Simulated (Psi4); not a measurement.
The aim was a calculation of C₆H₄Cl, charge +1, singlet, geometry from GFN2-xTB (a state made from the parent by changing its charge) with SCAN/6-31G (Psi4 1.11).

Psi4 was given this input:
```
memory 2 GB

molecule {
1 1
Cl
C  1 1.711052
C  2 1.395577 1 119.697590
C  3 1.411040 2 121.116471 1 -180.000000
C  4 1.321172 3 107.843338 2 -0.000000
C  5 1.321172 4 141.475562 3 -0.000000
C  2 1.395577 3 120.604820 4 0.000000
H  3 1.081747 2 121.699893 7 180.000000
H  4 1.077217 5 129.812367 6 179.999999
H  6 1.077217 5 129.812367 4 180.000000
H  7 1.081747 2 121.699893 3 180.000000

set basis 6-31g

energy('scan')
print_variables()
```

It wrote (shortened):

```
Traceback (most recent call last):
  File "psi4", line 375, in <module>

  File "<string>", line 15
SyntaxError: '{' was never closed

!--------------------------------!
!                                !
!  '{' was never closed          !
!                                !
!--------------------------------!
```

Why isn't this the intended calculation, and what should change?

The molecule block isn't closed. The program stops before any SCF cycle: `SyntaxError: '{' was never closed`. Mend: close it with }.
```diff
 H  7 1.081747 2 121.699893 3 180.000000
+}
```
The mended run converges to -690.68438 Eh.
